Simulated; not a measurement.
Four-centre ligand exchange

Start structure (C₂H₈AlCl, singlet), relaxed at PBE0-D4/def2-TZVP:

```xyz
12
angstrom
Al -0.2227 1.3085 0.1452
H 1.0158 1.9690 0.8703
C -0.2197 0.6168 -1.6674
Cl -2.0797 1.5061 1.1371
H 1.1275 -0.5248 1.1800
C 0.4327 -1.3694 1.1187
H 0.7626 0.2332 -1.9561
H -0.9568 -0.1789 -1.7999
H -0.4775 1.4144 -2.3727
H 0.6109 -1.9971 1.9913
H 0.6188 -1.9302 0.2047
H -0.6119 -1.0475 1.1489
```

The step: CH₄AlCl ([CH3][AlH][Cl]) + CH₄ → C₂H₆AlCl ([CH3][Al]([CH3])[Cl]) + H₂; bonds formed: Al1–C6, H2–H5; bonds broken: Al1–H2, H5–C6. Computed with an electronic-structure code (basis: def2-TZVPP and def2-QZVPP); correlated methods freeze the cores. Extrapolation: Hartree–Fock as exp(−7.88 √X), correlation as X^−2.97. Energies below are by CCSD(T) at an estimated basis limit (MP2 extrapolated from triple and quadruple zeta, plus CCSD(T) − MP2 in triple zeta).

(1) What are the electronic barrier and the energy of the step, from the start structure to the end structure? (An estimate is asked for; the value comes from the calculation.)

The T1 diagnostic stays at or below 0.010.

Results:

(1) The calculation gives: Barrier 155.2 kJ/mol; step energy 23.9 kJ/mol (uphill); reverse barrier, their difference, 131.3 kJ/mol. Barrier and step energy count from the start structure, the reverse barrier from the end structure.

The saddle point: One imaginary mode of 1337i cm⁻¹.
| pair | start (Å) | saddle (Å) | end (Å) |
| --- | --- | --- | --- |
| Al1–C6 | 2.92 | 2.11 | 1.94 |
| H2–H5 | 2.52 | 1.06 | 0.75 |
| Al1–H2 | 1.58 | 1.74 | 2.43 |
| H5–C6 | 1.10 | 1.48 | 3.04 |

Zero-point energy (harmonic, PBE0-D4): ZPE is 236.2 kJ/mol at the start and 229.7 kJ/mol at the saddle, so the barrier goes from 155.2 to 148.6 kJ/mol.

Labels in which every atom is bracketed show which atoms are joined, not bond orders.

For scale, one of the runs: CCSD(T)/def2-TZVPP, 258 basis functions, launched by `dft run in.yaml --threads 4 --pin off --events-out ev --progress --plain --max-ram 9574MiB`. Time: 120 s of wall clock on 4 CPU threads of an Arm Neoverse V1; the host was shared. Peak host memory: 5.6 GiB.
